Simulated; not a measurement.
Results of a calculation; reference values are marked as such.
The helium ion He+, configuration 1s0.75 2s0.25 (fractional occupations, a model configuration).

Code: a radial shooting solver on a logarithmic mesh with Libxc functionals. Model: scalar-relativistic Kohn-Sham, BLYP, spin-unpolarised, spherical densities, point nucleus; without spin polarisation the odd electron is poorly described.

Energy parts (eV):
total: -43.388
kinetic: 43.119
electron-nucleus: -87.250
Hartree: 11.560
exchange-correlation: -10.817

Orbitals (lengths in bohr, moments of r in powers of bohr; r(max) is where P^2 peaks):
| orbital | occ. | eigenvalue (eV) | r(max) | <r^4> | <r^2> |
|---|---|---|---|---|---|
| 1s | 0.75 | -43.6521 | 0.4943 | 1.571 | 0.7782 |
| 2s | 0.25 | -7.8330 | 2.955 | 336.4 | 14.15 |
| 2p | 0 | -6.9851 | 2.467 | 274.4 | 11.96 |

The highest occupied level is 2s at -7.833 eV. Summed over all electrons, <r^2> = 4.121 bohr^2, which gives a Langevin (diamagnetic) susceptibility term of -3.26 x 10^-6 cm^3/mol.

Timing: the run behind this took 0.04 s on one thread (processor not recorded).
